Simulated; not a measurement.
Reaction (formal exchange of groups at a B–Si bond): `BB[SiH3]` + `CC(C)CCl` → `BBC` + `CC([SiH3])CCl`

Program: an electronic-structure code. Geometries: PBE0-D4/def2-TZVP. ΔE: electronic, gas phase. CCSD(T)/CBS adds triple-zeta CCSD(T) − MP2 to the extrapolated MP2 energy (def2 sets, frozen cores). DFT in def2-TZVPP. One conformer a species, not always the lowest.

| species | B2PLYP energy (Eh) |
| --- | --- |
| `BB[SiH3]` | -342.56456 |
| `CC(C)CCl` | -617.83995 |
| `BBC` | -91.29274 |
| `CC([SiH3])CCl` | -869.12350 |

Work out ΔE.

ΔE = (-91.29274) + (-869.12350) − (-342.56456) − (-617.83995) = -0.01173 Eh = -30.8 kJ/mol. CCSD(T)/CBS gives -29.2 kJ/mol.

Largest T1 diagnostic among the species: 0.015.

Wall-clock times of runs on species here: CCSD(T)/def2-TZVPP single point (4 runs), 16 s to 11 min each. They ran on 2 to 4 threads of various Arm Neoverse and Intel Xeon processors. Shared hosts; development build.
